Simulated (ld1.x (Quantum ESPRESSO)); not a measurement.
What one change does to a pseudopotential (Pa (Z = 91), TM)

ld1.x (Quantum ESPRESSO) 7.5 input, shortened:

```
&input
   title='Pa', zed=91., rel=1, dft='PBE', iswitch=3,
   config='[Rn] 5f2 6d1 7s1.5 7p0.5'
 /
 &inputp
   pseudotype=2, tm=.true., lloc=0,
   nlcc=.false.
 /
4
7P  2  1   0.50   0.00  3.90  3.90  0.0
6D  3  2   1.00   0.00  4.20  4.20  0.0
5F  4  3   2.00   0.00  1.45  1.45  0.0
7S  1  0   1.50   0.00  2.65  2.65  0.0
 &test
   configts(1)='5f2 6d1 7s1.5 7p0.5'
 /
```

Change: wave 5f (bound): rc 1.45 bohr becomes 5f (bound): rc 2.06 bohr.

Cutoffs: the cutoffs (Ry, on a coarse ladder) from which the occupation-weighted sum of valence levels, in a spherical-Bessel basis at the reference potential, stays within 10 and 1 mRy of its value at 400 Ry; they do not see the model core or the augmentation charge, which bear on the density cutoff. Errors are all-electron minus pseudo energies relative to the spin-unpolarised reference configuration.

Question: What does the change do?

Answer: The potential gets softer (100 Ry and 110 Ry → 70 Ry and 80 Ry); of the 7 tests that both files solve, the error grows in 1 and shrinks in 0 by more than 15 % and 0.3 meV (median size 8.6 → 8.7 meV); neither file shows a bound ghost. A larger radius leaves more room for a smooth pseudo-wave, so fewer plane waves are needed.

```csv
quantity,base,changed
"cutoff, loose",100 Ry,70 Ry
"cutoff, tight",110 Ry,80 Ry
loose cutoff by channel (10 mRy a level),"p 6 Ry, d 8 Ry, f 90 Ry, s 10 Ry","p 6 Ry, d 8 Ry, f 70 Ry, s 10 Ry"
bound ghosts,none,none
"error for 5f2 6d1 7s2 7p0, meV [ΔE -1.52 eV]",+2.9,+2.9
"error for 5f2 6d1 7s1 7p0, meV [ΔE 5.07 eV]",+7.7,+7.7
"error for 5f2 6d1 7s0 7p0, meV [ΔE 16.89 eV]",+155,+153
"error for 5f2 6d1.5 7s1.5 7p0, meV [ΔE -0.61 eV]",+8.6,+8.7
"error for 5f1 6d2 7s1 7p0, meV [ΔE 6.53 eV]",+371,+491
"error for 5f2 6d1 7s0 7p2, meV [ΔE 4.83 eV]",+26,+24
"error for 5f2 6d1 7s1 7p1, meV [ΔE 1.57 eV]",+2.0,+2.0
s: phases at 4.57 bohr within 0.05 rad from the reference energy up to (Ry; the scan ends near 5),0.1,0.1
p: phases at 4.57 bohr within 0.05 rad from the reference energy up to (Ry; the scan ends near 5),1.1,1.1
d: phases at 4.57 bohr within 0.05 rad from the reference energy up to (Ry; the scan ends near 5),0.7,0.7
f: phases at 4.57 bohr within 0.05 rad from the reference energy up to (Ry; the scan ends near 5),0.3,0.3
```

Run times: of two timed runs behind this, the shorter needed 3.1 s of wall time and the longer 4.6 s, on one thread (processor not recorded).
